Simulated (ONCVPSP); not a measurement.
# Building the ONCV potential for lithium (Li) (PBE, scalar-relativistic).

ONCVPSP 4.0.1 was run on this input:

```
# ATOM AND REFERENCE CONFIGURATION
# atsym  z   nc   nv     iexc    psfile
  Li 3.00    1    1        4      upf
#
#   n    l    f
    1    0    2.00
    2    0    1.00
#
# PSEUDOPOTENTIAL AND OPTIMIZATION
# lmax
    2
#
#   l,   rc,      ep,       ncon, nbas, qcut
    0    2.30    0.00    4    7    3.00
    1    2.25    0.07    4    8    4.30
    2    2.05    0.34    4    8    5.50
#
# LOCAL POTENTIAL
# lloc, lpopt,  rc(5),   dvloc0
    4    5    1.75    3.00
#
# VANDERBILT-KLEINMAN-BYLANDER PROJECTORs
# l, nproj, debl
    0    2    2.40
    1    3    0.40
    2    2    4.00
#
# MODEL CORE CHARGE
# icmod, fcfact, rcfact
    1    0.20    0.00
#
# LOG DERIVATIVE ANALYSIS
# epsh1, epsh2, depsh
   -2.00    5.00    0.02
#
# OUTPUT GRID
# rlmax, drl
    6.00    0.01
#
# TEST CONFIGURATIONS
# ncnf
    2
# nvcnf
#   n    l    f
    1
    2    0    0.50
#
    2
    2    0    0.00
    2    1    1.00
#
```

Command:

```bash
oncvpsp.x < Li.dat > Li.out
```

Resulting log (shortened: citation, most of the input echo, consistency checks and plot data are left out):

```
ONCVPSP  (Optimized Norm-Conservinng Vanderbilt PSeudopotential)
scalar-relativistic version 4.0.1

#   n    l    f        energy (Ha)
    1    0    2.00    -1.9056244E+00
    2    0    1.00    -1.0562447E-01

Reference configufation results
  iterations    24
  all-electron total energy (Ha)   -7.45219754D+00

Begin loop to  construct optimized pseudo wave functions
and semi-local pseudopoentials for all angular momenta

   Wellstate for l =  0  n =  4
     eigenvalue =   2.2944
     asymptotic potential =   2.7944
     half-point radius =  3.9217

Calculating optimized projector #   1

 for l=   0

    Fraction of norm inside rc  0.154590
    Optimizing pswf for qcut=   3.00 a_B^-1,  ecut=   4.50 Ha
    Residual kinetic energy error=  1.42D-05 Ha

    Energy error per electron        Cutoff
         Ha          eV             Ha
         0.01000     0.27211        0.43
         0.00100     0.02721        2.25
         0.00010     0.00272        3.55
         0.00001     0.00027        4.99

Calculating optimized projector #   2

 for l=   0

    Fraction of norm inside rc  0.188165
    Optimizing pswf for qcut=   3.00 a_B^-1,  ecut=   4.50 Ha
    Residual kinetic energy error=  4.78D-02 Ha

    Energy error per electron        Cutoff
         Ha          eV             Ha
         0.01000     0.27211        5.64
         0.00100     0.02721       11.01
         0.00010     0.00272       23.82
         0.00001     0.00027       28.03

   Wellstate for l =  1  n =  2
     eigenvalue =   0.0700
     asymptotic potential =   0.5700
     half-point radius =  4.5220

   Wellstate for l =  1  n =  3
     eigenvalue =   0.4700
     asymptotic potential =   0.9700
     half-point radius =  5.7362

   Wellstate for l =  1  n =  4
     eigenvalue =   0.8700
     asymptotic potential =   1.3700
     half-point radius =  6.5354

Calculating optimized projector #   1

 for l=   1

    Fraction of norm inside rc  0.338204
    Optimizing pswf for qcut=   4.30 a_B^-1,  ecut=   9.23 Ha
    Residual kinetic energy error=  2.57D-05 Ha

    Energy error per electron        Cutoff
         Ha          eV             Ha
         0.01000     0.27211        2.86
         0.00100     0.02721        5.64
         0.00010     0.00272        7.89
         0.00001     0.00027       15.06

Calculating optimized projector #   2

 for l=   1

    Fraction of norm inside rc  0.304274
    Optimizing pswf for qcut=   4.30 a_B^-1,  ecut=   9.23 Ha
    Residual kinetic energy error=  7.37D-05 Ha

    Energy error per electron        Cutoff
         Ha          eV             Ha
         0.01000     0.27211        3.97
         0.00100     0.02721        6.71
         0.00010     0.00272        8.97
         0.00001     0.00027       15.39

Calculating optimized projector #   3

 for l=   1

    Fraction of norm inside rc  0.181336
    Optimizing pswf for qcut=   4.30 a_B^-1,  ecut=   9.23 Ha
    Residual kinetic energy error=  1.63D-04 Ha

    Energy error per electron        Cutoff
         Ha          eV             Ha
         0.01000     0.27211        4.54
         0.00100     0.02721        7.33
         0.00010     0.00272        9.64
         0.00001     0.00027       16.18

   Wellstate for l =  2  n =  3
     eigenvalue =   0.3400
     asymptotic potential =   0.8400
     half-point radius =  5.3466

   Wellstate for l =  2  n =  5
     eigenvalue =   4.3400
     asymptotic potential =   4.8400
     half-point radius =  3.2548

Calculating optimized projector #   1

 for l=   2

    Fraction of norm inside rc  0.045523
    Optimizing pswf for qcut=   5.50 a_B^-1,  ecut=  15.13 Ha
    Residual kinetic energy error=  2.24D-07 Ha

    Energy error per electron        Cutoff
         Ha          eV             Ha
         0.01000     0.27211        1.22
         0.00100     0.02721        1.96
         0.00010     0.00272        6.46
         0.00001     0.00027       10.49

Calculating optimized projector #   2

 for l=   2

    Fraction of norm inside rc  0.197609
    Optimizing pswf for qcut=   5.50 a_B^-1,  ecut=  15.13 Ha
    Residual kinetic energy error=  1.47D-03 Ha

    Energy error per electron        Cutoff
         Ha          eV             Ha
         0.01000     0.27211        8.72
         0.00100     0.02721       16.22
         0.00010     0.00272       44.67
         0.00001     0.00027       71.32

Construct Vanderbilt / Kleinmman-Bylander projectors

B matrix Hermiticity error, ll=   0
   1   2   -2.6709E-05

  Orthonormal projector coefficients -3.4069E+00  1.5111E+00

B matrix Hermiticity error, ll=   1
   1   2    5.2084E-06
   1   3   -9.8287E-06
   2   3    6.2663E-06

  Orthonormal projector coefficients -1.2115E+01 -5.1895E+00 -9.1125E-01

B matrix Hermiticity error, ll=   2
   1   2   -1.9278E-05

  Orthonormal projector coefficients -5.2738E+00 -1.1349E+00

Model core correction analysis
  based on d2Exc/dn_idn_j

d2excae - all-electron derivatives

   -7.155509D-03

d2excps - pseudofunction derivatives with no core correction

   -1.112965D-02

rms 2nd derivative error    3.974142E-03

Polynomial model core charge

d2excps - pseudofunction derivatives with core correction

   -9.412858D-03

rms 2nd derivative error    2.257349E-03

Pseudoatom total energy   -0.193857

Diagnostic tests using Vanderbilt-Kleinman-Bylander pseudopotentials
  1 or more projectors used as specified by nproj input data

   l    rcore       rmatch      e in        delta e   norm test  slope test

   0   2.3032729   2.3732052  -0.1056245  -0.0000000   1.0000034   1.0000023
   0   2.3032729   2.3732052   2.2943755   0.0000181   1.0000391   1.0000391

   1   2.2623066   2.3309951   0.0700000   0.0000005   1.0000153   1.0000153
   1   2.2623066   2.3309951   0.4700000   0.0000007   1.0000270   1.0000270
   1   2.2623066   2.3309951   0.8700000   0.0000000   1.0000439   1.0000439

   2   2.0558137   2.1182327   0.3400000   0.0000034   1.0000065   1.0000065
   2   2.0558137   2.1182327   4.3400000   0.0000481   1.0000647   1.0000647

 Testing for bound ghosts
   n   l    E NL Schr. Eq   E Basis Diag.   E Cutoff

   1   0       -0.105624       -0.085779     35.01

   2   1       -0.040051       -0.000138     76.81

 Testing for highly-localized positive-energy ghosts
       l    <radius>/rc     E Basis Diag.   E Cutoff

Test configuration 0

   n   l     f        eae           eps        diff
   1   0  2.0000   -1.90562444
   2   0  1.0000   -0.10562447   -0.10562448   -1.69D-08

    Total energies and differences
      AE_ref= -7.45219754D+00  AE_tst= -7.45219754D+00  dif=  0.00D+00
      PS_ref= -1.93857372D-01  PS_tst= -1.93857372D-01  dif= -1.25D-15
      PSP excitation error=  1.25D-15

Test configuration 1

   n   l     f        eae           eps        diff
   1   0  2.0000   -2.04910014
   2   0  0.5000   -0.19634943   -0.19571111    6.38D-04

    Total energies and differences
      AE_ref= -7.45219754D+00  AE_tst= -7.37691231D+00  dif=  7.53D-02
      PS_ref= -1.93857372D-01  PS_tst= -1.18692082D-01  dif=  7.52D-02
      PSP excitation error=  1.20D-04

Test configuration 2

   n   l     f        eae           eps        diff
   1   0  2.0000   -1.96094573
   2   1  1.0000   -0.05746040   -0.05740845    5.19D-05

    Total energies and differences
      AE_ref= -7.45219754D+00  AE_tst= -7.38652277D+00  dif=  6.57D-02
      PS_ref= -1.93857372D-01  PS_tst= -1.28333246D-01  dif=  6.55D-02
      PSP excitation error=  1.51D-04
```

The run took about 2.6 s on one core of a shared server CPU.
